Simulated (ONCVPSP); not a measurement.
## Before and after: ONCV potential for americium

americium (Am), optimised norm-conserving Vanderbilt (ONCV), made with ONCVPSP 4.0.1 (LDA (Perdew-Wang 92), scalar-relativistic). Core [Xe] 4f14 5d10, reference 5f6.5 6s2 6p6 6d0.5 7s2. Waves: 6s+7s: rc 2.45 bohr, ncon 3, nbas 6, qcut 5.5 1/bohr, 2 projectors; 6p: rc 2.90 bohr, ncon 4, nbas 8, qcut 5.1 1/bohr, 1 projector; 6d: rc 2.75 bohr, ncon 5, nbas 9, qcut 3.2 1/bohr, 2 projectors, debl 1.3 Ha; 5f: rc 1.75 bohr, ncon 4, nbas 9, qcut 11.2 1/bohr, 2 projectors, debl 1.5 Ha. Local part: polynomial inside 1.15 bohr (lpopt 1, dvloc0 6 Ha). Core correction: none.

Change: core correction polynomial model core, fcfact 0.35.

Cutoffs: the cutoffs (Ha) at which the residual kinetic energy of the hardest occupied pseudo-wave falls to 1 and 0.1 mHa per electron; they do not see the model core or the augmentation charge, which bear on the density cutoff. Errors are all-electron minus pseudo energies relative to the spin-unpolarised reference configuration.

How do hardness, ghosts and transferability respond?

The potential gets neither clearly harder nor softer (44 Ha and 50 Ha → 44 Ha and 50 Ha); of the 3 tests that both files solve, the error grows in 1 and shrinks in 2 by more than 15 % and 0.3 meV (median size 2.0 → 1.2 meV); neither file shows a bound ghost. A model core, the more so a compact one, raises the density cutoff, which this test does not measure.

| quantity | base | changed |
| --- | --- | --- |
| cutoff, loose | 44 Ha | 44 Ha |
| cutoff, tight | 50 Ha | 50 Ha |
| bound ghosts | none | none |
| GHOST(+) flags under 300 eV | s at 2.9 eV | s at 2.9 eV |
| tests with a reliable result | 3 of 4 | 3 of 4 |
| error for 5f7 6s2 6p6 6d0 7s2, meV [ΔE -0.99 eV] | +1.5 | -1.2 |
| error for 5f7 6s2 6p6 6d0 7s1, meV [ΔE 5.65 eV] | +2.8 | -1.1 |
| error for 5f7 6s2 6p6 6d0 7s0, meV [ΔE 17.78 eV] | +2.0 | -4.2 |
| s: phases at 2.48 bohr within 0.05 rad from the reference energy up to (Ha; the scan ends near 5) | 0.1 | 0.1 |
| p: phases at 2.94 bohr within 0.05 rad from the reference energy up to (Ha; the scan ends near 5) | -0.3 | -0.3 |
| d: phases at 2.78 bohr within 0.05 rad from the reference energy up to (Ha; the scan ends near 5) | 4.2 | 4.2 |
| f: phases at 1.78 bohr within 0.05 rad from the reference energy up to (Ha; the scan ends near 5) | to the end of the scan | to the end of the scan |

The phases are scanned on a grid, which can step over a narrow ghost, so a range of agreement may be shorter than given.

Cost: two timed runs behind this took 9.5 s of wall time each, on one thread (processor not recorded).
